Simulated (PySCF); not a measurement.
Al(F)(vinyl)2 (C4H6AlF), SMILES C=[CH][Al]([F])[CH]=C.

Geometry optimised at B3LYP-D3(BJ)/def2-SVP. The structure was generated by enumeration; whether it is a known compound was not checked. One conformer was computed; it need not be the lowest.

Vertical ionisation energy (IE) and electron affinity (EA) in eV. Rows of orbital energies are one-electron estimates. Where ΔSCF, EOM or ADC give a negative EA the extra electron is unbound and the value depends on the basis.

```
level                                           IE    EA
--------------------------------------------  ----  ----
−ε(HOMO), −ε(LUMO), r2SCAN/def2-TZVP (PySCF)   ___   ___
−ε(HOMO), −ε(LUMO), PBE/def2-TZVP (PySCF)     6.71  2.31
```

Task: What belongs in the gaps? (The exact figures need the calculation; the answer reports its results.)

Result: 
- −ε(HOMO), −ε(LUMO), r2SCAN/def2-TZVP (PySCF), IE: 6.98
- −ε(HOMO), −ε(LUMO), r2SCAN/def2-TZVP (PySCF), EA: 2.12
